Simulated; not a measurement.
Bond length: PBE against PBE0 for 7 species with O–Si bonds (Å; each level at its own relaxed geometries; where no basis is named, def2-TZVP; DFT functionals carry a dispersion term only where D3 is named).

```tsv
species	quantity	PBE
ClH5O2Si2 (SMILES O[Si](O)([SiH3])Cl), singlet	mean O–Si bond	1.652
CH8OSi2, C[SiH2]O[SiH3] (Cs), singlet	mean O–Si bond	1.655
H6O3Si2 (SMILES O[SiH2]O[SiH2]O), singlet	mean O–Si bond	1.656
H4O3Si2 (SMILES O[SiH]1O[SiH2]O1), singlet	mean O–Si bond	1.681
F2H4OSi2 (SMILES O[Si@@H](F)[SiH2]F), singlet	mean O–Si bond	1.653
[C3H9OSi]+ (CH3CH2O–SiH–CH3 cation, three-coordinate Si), singlet	mean O–Si bond	1.581
[H3O3Si]+ (Si(OH)3 cation, three-coordinate Si), singlet	mean O–Si bond	1.582
```

In which direction, and by how much, should these PBE values differ from PBE0?

Over these rows PBE lies above PBE0 in 7 and below it in 0. Mean signed difference +0.019 Å (median +0.019), mean absolute 0.019 Å. Range: +0.019 (ClH5O2Si2 (SMILES O[Si](O)([SiH3])Cl), singlet) to +0.021 ([C3H9OSi]+, singlet); nearest: ClH5O2Si2 (SMILES O[Si](O)([SiH3])Cl), singlet; CH8OSi2, C[SiH2]O[SiH3] (Cs), singlet; H6O3Si2 (SMILES O[SiH2]O[SiH2]O), singlet; H4O3Si2 (SMILES O[SiH]1O[SiH2]O1), singlet; F2H4OSi2 (SMILES O[Si@@H](F)[SiH2]F), singlet.

| species | quantity | PBE | PBE0 | PBE − PBE0 |
|---|---|---|---|---|
| ClH5O2Si2 (SMILES O[Si](O)([SiH3])Cl), singlet | mean O–Si bond | 1.652 | 1.633 | +0.019 |
| CH8OSi2, C[SiH2]O[SiH3] (Cs), singlet | mean O–Si bond | 1.655 | 1.636 | +0.019 |
| H6O3Si2 (SMILES O[SiH2]O[SiH2]O), singlet | mean O–Si bond | 1.656 | 1.637 | +0.019 |
| H4O3Si2 (SMILES O[SiH]1O[SiH2]O1), singlet | mean O–Si bond | 1.681 | 1.662 | +0.019 |
| F2H4OSi2 (SMILES O[Si@@H](F)[SiH2]F), singlet | mean O–Si bond | 1.653 | 1.634 | +0.019 |
| [C3H9OSi]+, singlet | mean O–Si bond | 1.581 | 1.560 | +0.021 |
| [H3O3Si]+, singlet | mean O–Si bond | 1.582 | 1.562 | +0.020 |

PBE0 is itself an approximate functional, so these are differences between two approximations. How the rows were picked: each rests on the lowest structure that PBE0 found for a species, here main-group singlets alone whose bonds of this kind lie within 0.06 Å of each other, and only if it has the bonds drawn (isomer and cluster sets apart). 56 such values of this class stand on points that pass the checks (modes over 15 cm⁻¹, clear bonding, no singlet with degenerate open orbitals and, where defined, T1 under 0.022 for singlets or 0.03 for open shells and <S²> within 0.1 of the pure value); species with a large T1 in CCSD(T) are not taken. For 52 of them PBE reaches like points (same bonds, angles within 12°, torsions within 30°, angle sums at three-coordinate atoms within 8°) that pass too; the other 4 are left out, so the spread may be understated. These 7, one a species, are a random draw from those not tabulated elsewhere. Differences are taken before rounding.
